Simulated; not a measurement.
Series CuX(C2H4): PBE0-D4/def2-TZVP single points on relaxed structures, gas phase. Binding counts from free atoms in the multiplicity of their measured ground term, without zero-point energy. Singlets are spin-restricted. Names give formal oxidation states. A dash marks a value that wasn't run or was left out as unsound. The structures are stationary points that may keep the symmetry of their start. Remarks come from the PBE and PBE0 runs and from stability tests at other levels; not every state was tested. HOMO above LUMO (over both spins in singlets and doublets, within one spin in higher multiplets; at PBE or PBE0), or a gap under 0.15 eV within one spin, warns that the state may not be the lowest or that an electron is smeared out.

```csv
species,atoms,state,geometry,HOMO (eV),LUMO (eV),gap (eV),vertical IE (eV),vertical triplet (eV),binding per atom (eV),lowest of the spins relaxed,point group (within 0.1 Å),remarks
Cu(C2H4)H (C2H5Cu),8,singlet,r2SCAN-D4/def2-TZVP,-6.38,-1.73,4.65,8.59,2.96,3.51,–,C2v,–
Cu(C2H4)Br (C2H4BrCu),8,singlet,PBE0-D4/def2-SVP,-6.96,-2.08,4.87,9.14,3.71,3.67,–,C2v,gap within one spin near zero at PBE or PBE0 (triplet)
Cu(C2H4)Cl (C2H4ClCu),8,singlet,PBE-D4/def2-SVP,-7.29,-2.13,5.17,9.52,3.57,3.71,–,C2v,gap within one spin near zero at PBE or PBE0 (triplet)
Cu(C2H4)F (C2H4CuF),8,singlet,B3LYP-D4/def2-SVP,-7.60,-1.91,5.69,9.71,3.33,3.77,–,C2v,–
Cu(C2H4)(SH) (C2H5CuS),9,singlet,PBE0-D4/def2-SVP,-6.13,-1.80,4.33,8.21,3.33,3.62,–,Cs,–
Cu(C2H4)(CN) (C3H4CuN),9,singlet,r2SCAN-D4/def2-SVP,-8.05,-2.53,5.51,10.06,3.51,4.22,–,–,–
Cu(C2H4)(OH) (C2H5CuO),9,singlet,PBE0-D4/def2-SVP,-6.75,-1.54,5.20,8.86,3.25,3.73,–,Cs,–
Cu(C2H4)(NH2) (C2H6CuN),10,singlet,PBE0-D4/def2-SVP,-5.57,-1.17,4.40,7.51,2.85,3.63,–,C2v,–
Cu(C2H4)(SiH3) (C2H7CuSi),11,singlet,PBE0-D4/def2-SVP,-6.25,-2.02,4.24,8.20,2.97,3.42,–,–,–
Cu(C2H4)Me (C3H7Cu),11,singlet,PBE-D4/def2-SVP,-6.01,-1.62,4.38,8.02,2.82,3.74,–,–,–
Cu(C2H4)(vinyl) (C4H7Cu),12,singlet,r2SCAN-D4/def2-SVP,-6.21,-1.76,4.46,8.12,–,3.98,"singlet, of singlet/triplet",–,–
```

The gap (eV) runs from 4.24 (Cu(C2H4)(SiH3)) to 5.69 (Cu(C2H4)F). The vertical IE (eV) runs from 7.51 (Cu(C2H4)(NH2)) to 10.06 (Cu(C2H4)(CN)). The vertical triplet (eV) runs from 2.82 (Cu(C2H4)Me) to 3.71 (Cu(C2H4)Br).

Wall-clock times, where recorded: PBE0-D4/def2-TZVP single point (33 runs, 8 to 12 atoms), 1.7 to 29 s each on 2 to 4 threads; PBE-D4/def2-SVP relaxation (2 runs, 8 to 11 atoms), 6.5 to 13 s each on 4 threads; r2SCAN-D4/def2-TZVP relaxation (8 atoms), 12 s on 4 threads; PBE0-D4/def2-SVP relaxation (5 runs, 8 to 11 atoms), 9 to 17 s each on 4 threads; B3LYP-D4/def2-SVP relaxation (8 atoms), 26 s on 2 threads; r2SCAN-D4/def2-SVP relaxation (2 runs, 9 to 12 atoms), 15 to 38 s each on 2 to 4 threads. They ran on various AMD EPYC and Arm Neoverse processors. Each time covers all that its run computed. The hosts were shared, so the times are rough. The program was a development build.
